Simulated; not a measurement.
Results of a calculation; reference values are marked as such.
Species: Tm III. Configuration: [Kr] 4d10 4f13.25 5s2 5p5.75 (fractional occupations, a model configuration). Level of theory: scalar-relativistic Kohn-Sham, exchange-only PBE, spin-polarised, spherical densities, point nucleus; open shells are filled with parallel spins first (spin-orbit coupling, left out, can overturn this in heavy ions) (a radial shooting solver on a logarithmic mesh with Libxc functionals).

Unscreened Slater integrals over Kohn-Sham orbitals (hartree). They are taken over the spin-up orbitals.

integral     value
F0(4f,4f)   1.1758
F2(4f,4f)  0.54018
F4(4f,4f)  0.33556
F6(4f,4f)  0.24051
F0(4f,5p)  0.73512
F2(4f,5p)  0.24814
G2(4f,5p)  0.13613
G4(4f,5p)  0.10247
F0(4f,5s)  0.84094
G3(4f,5s)  0.16006
F0(5p,5p)  0.61400
F2(5p,5p)  0.32867
F0(5p,5s)  0.66382
G1(5p,5s)  0.43844
F0(5s,5s)  0.73121

Derived for the open shells (J is the average intra-shell exchange parameter used in DFT+U). 4f: F4/F2 = 0.621, F6/F2 = 0.445, J = (286 F2 + 195 F4 + 250 F6)/6435 = 0.04352 hartree. 5p: J = F2/5 = 0.06573 hartree.

Cost: the calculation behind this took 0.35 s of wall time on one thread (processor not recorded).
